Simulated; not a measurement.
A set of 12 reactions (redistribution), with CCSD(T)/CBS values in kJ/mol:

| reaction | ΔE |
| --- | --- |
| `BP[SiH](C)F` + `N#CB(F)Cl` → `BPB(F)Cl` + `C[SiH](F)C#N` | -10.1 |
| `[OH][Zn][O][SiH3]` + `[CH3][Al]([OH])[F]` → `[OH][Al]([F])[SiH3]` + `C[O][Zn][OH]` | 214.9 |
| `[OH][Sn][F]` + `O[SiH2]N[SiH3]` → `[OH][Sn][OH]` + `F[SiH2]N[SiH3]` | -15.8 |
| `CO[SiH](S)Cl` + `B1C[SiH2][SiH2]1` → `CO[SiH2]S` + `ClC1B[SiH2][SiH2]1` | 182.5 |
| `[OH][W]([OH])([OH])([OH])([F])[Cl]` + `[CH3][Al]([SH])[Cl]` → `[OH][W]([OH])([OH])([F])([Cl])[Cl]` + `[CH3][Al]([OH])[SH]` | 37.5 |
| `OB(F)[SiH3]` + `N[SiH2]O[SiH3]` → `NB(O)F` + `[SiH3]O[SiH2][SiH3]` | -44.5 |
| `CB(F)F` + `C[Si](F)(F)I` → `CB(F)I` + `C[Si](F)(F)F` | 14.1 |
| `C[CH2][Al]([CH3])[F]` + `OCN[SiH2]O` → `C[CH2][Al]([CH3])[OH]` + `OCN[SiH2]F` | 5.5 |
| `[F][GeH2][SH]` + `[BH2][SnH2][CH2]F` → `[BH2][GeH2][F]` + `F[CH2][SnH2][SH]` | -13.0 |
| `C[O][In]([Cl])[Cl]` + `FB(F)[SiH3]` → `[SiH3][In]([Cl])[Cl]` + `COB(F)F` | -184.4 |
| `[NH2][Y]([NH2])[Cl]` + `COB(O)O[SiH3]` → `C[O][Y]([NH2])[Cl]` + `NB(O)O[SiH3]` | -59.0 |
| `B[SiH2][SiH](N)F` + `N[Si](N)(Cl)Cl` → `N[SiH](F)[Si](N)(Cl)Cl` + `B[SiH2]N` | 43.6 |

Isolated molecules relaxed with PBE0-D4/def2-TZVP; ΔE leaves out vibrations. CBS: MP2 limit from def2 TZ/QZ plus the TZ coupled-cluster correction, frozen cores. This one scheme is used for every species. Functionals use def2-TZVPP. B3LYP here is the variant with VWN-RPA as its local correlation; programs differ in this. def2 core potentials past Kr. For Ge, I, In, Sn, W, Y outer-core shells are correlated without core-valence functions, which leaves a few kJ/mol of doubt a bond. Scalar relativity is left out up to krypton. Each species was taken in one conformer, which may not be the lowest.

Q: Give the mean, mean absolute and largest difference (level minus CCSD(T)/CBS, kJ/mol) for: PBE-D4, B3LYP-D4, ωB97X-V, ωB97M-V, B2PLYP, r2SCAN, B3LYP, HF/def2-TZVPP, MP2/def2-TZVPP, SCS-MP2/def2-TZVPP, HF/def2-QZVPP, HF/CBS(def2), MP2/CBS(def2), CCSD/CBS(def2). (Estimate.)

A: The calculation gave: 
```json
{"level": "PBE-D4", "mean": "-2.3", "mean absolute": "6.5", "largest": "-34.4"}
{"level": "B3LYP-D4", "mean": "-2.3", "mean absolute": "4.6", "largest": "-10.7"}
{"level": "ωB97X-V", "mean": "-0.2", "mean absolute": "3.0", "largest": "-11.2"}
{"level": "ωB97M-V", "mean": "0.9", "mean absolute": "2.6", "largest": "-9.9"}
{"level": "B2PLYP", "mean": "-1.3", "mean absolute": "2.4", "largest": "-6.3"}
{"level": "r2SCAN", "mean": "-0.5", "mean absolute": "3.6", "largest": "-8.8"}
{"level": "B3LYP", "mean": "-2.7", "mean absolute": "4.2", "largest": "-11.8"}
{"level": "HF/def2-TZVPP", "mean": "-1.5", "mean absolute": "5.5", "largest": "-21.3"}
{"level": "MP2/def2-TZVPP", "mean": "0.4", "mean absolute": "4.3", "largest": "12.9"}
{"level": "SCS-MP2/def2-TZVPP", "mean": "-0.3", "mean absolute": "3.2", "largest": "8.7"}
{"level": "HF/def2-QZVPP", "mean": "-1.4", "mean absolute": "5.5", "largest": "-19.8"}
{"level": "HF/CBS(def2)", "mean": "-1.4", "mean absolute": "5.5", "largest": "-19.6"}
{"level": "MP2/CBS(def2)", "mean": "0.6", "mean absolute": "3.9", "largest": "15.9"}
{"level": "CCSD/CBS(def2)", "mean": "-0.2", "mean absolute": "1.4", "largest": "-5.2"}
```

The largest T1 diagnostic in the set is 0.022, for `[OH][W]([OH])([OH])([F])([Cl])[Cl]` (customary mark 0.02).

CCSD(T)/CBS is a level of theory with its own doubt, and the functionals carry their triple-zeta basis error, so these figures describe this set and don't rank the functionals.

Wall times of runs on species here (4 to 14 atoms): PBE-D4/def2-TZVPP single point (48 runs), 0.65 to 19 s each on 2 to 4 threads, plus one NVIDIA H100 GPU for 4 of the runs; B3LYP-D4/def2-TZVPP single point (48 runs), 0.85 to 26 s each on 2 to 4 threads, plus one NVIDIA H100 GPU for 4 of the runs; B97M-V/def2-TZVPP single point (43 runs), 2.1 to 43 s each on 2 to 4 threads, plus one NVIDIA H100 GPU for 2 of the runs; CCSD(T)/def2-QZVPP single point (5 runs), 4.3 to 86 s each on 2 to 4 threads, plus one NVIDIA H100 GPU for 4 of the runs; PBE0-D4/def2-TZVP relaxation (48 runs), 6 s to 6.6 min each on 2 to 4 threads, plus one NVIDIA H100 GPU for 7 of the runs; PBE0-D4/def2-TZVP vibrational analysis (43 runs), 15 s to 9.1 min each on 2 to 4 threads, plus one NVIDIA H100 GPU for 5 of the runs. They ran on various AMD EPYC, Arm Neoverse and Intel Xeon processors (where recorded). Some hosts and some GPUs were shared with other jobs. The program was a development build.
